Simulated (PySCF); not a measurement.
Isomers of CH8GeOSi, mass 137.956 u with the commonest isotopes. Theory: PBE0-D3(BJ)/def2-SVP geometry optimisation, gas phase (PySCF 2.14.0). One conformer each, none proved a minimum here; rigid rotors.

Problem. Order these by radius of gyration √(Σ m r²/M), smallest first.
A. `[CH3:1][O:2][GeH2:3][SiH3:4]` with C1–O2–Ge3–Si4 179°
B. `[CH3:1][O:2][SiH2:3][GeH3:4]` with C1–O2–Si3–Ge4 -179°
C. `[OH:1][SiH2:2][CH2:3][GeH3:4]` with H–O1–Si2–C3 -64°, O1–Si2–C3–Ge4 -38°

Solution. A (1.556 Å), C (1.652 Å), B (1.782 Å).

Problem. Order these by rotational constant A, largest first.
A. `[CH3:1][O:2][SiH2:3][GeH3:4]` with C1–O2–Si3–Ge4 -179°
B. `[OH:1][SiH2:2][CH2:3][GeH3:4]` with H–O1–Si2–C3 -64°, O1–Si2–C3–Ge4 -38°
C. `[CH3:1][O:2][GeH2:3][SiH3:4]` with C1–O2–Ge3–Si4 179°
D. `[CH3:1][GeH2:2][O:3][SiH3:4]` with C1–Ge2–O3–Si4 -65°

Solution. A (11932 MHz), C (8335 MHz), D (7563 MHz), B (7327 MHz).

Problem. Order these by out-of-plane moment Σ m c² = (Ia + Ib − Ic)/2, largest first.
A. `[OH:1][SiH2:2][CH2:3][GeH3:4]` with H–O1–Si2–C3 -64°, O1–Si2–C3–Ge4 -38°
B. `[CH3:1][GeH2:2][O:3][SiH3:4]` with C1–Ge2–O3–Si4 -65°
C. `[CH3:1][O:2][SiH2:3][GeH3:4]` with C1–O2–Si3–Ge4 -179°

Solution. A (11.87 u·Å²), B (11.52 u·Å²), C (7.71 u·Å²).

```json
{"SMILES": "CO[SiH2][GeH3]", "point group": "–", "Ia (u·Å²)": "42.35", "Ib (u·Å²)": "403.37", "Ic (u·Å²)": "430.31", "κ": "-0.99", "μa (D)": "1.08", "μb (D)": "0.52", "μc (D)": "0.01"}
{"SMILES": "C[O][GeH2][SiH3]", "point group": "near Cs", "Ia (u·Å²)": "60.63", "Ib (u·Å²)": "281.20", "Ic (u·Å²)": "326.25", "κ": "-0.93", "μa (D)": "0.19", "μb (D)": "0.96", "μc (D)": "0.01"}
{"SMILES": "[CH3][GeH2][O][SiH3]", "point group": "C1", "Ia (u·Å²)": "66.82", "Ib (u·Å²)": "285.47", "Ic (u·Å²)": "329.24", "κ": "-0.92", "μa (D)": "1.44", "μb (D)": "0.87", "μc (D)": "0.48"}
{"SMILES": "O[SiH2][CH2][GeH3]", "point group": "C1", "Ia (u·Å²)": "68.97", "Ib (u·Å²)": "319.53", "Ic (u·Å²)": "364.76", "κ": "-0.93", "μa (D)": "0.20", "μb (D)": "0.82", "μc (D)": "1.60"}
```

Run times: 4 timed runs behind this (PBE0-D3(BJ)/def2-SVP geometry optimisation; inputs of 12 atoms) took 85 s to 2.9 min of wall time each, on one thread of various AMD EPYC, Arm Neoverse and Intel Xeon processors. The hosts were shared with other jobs, which can slow a run.
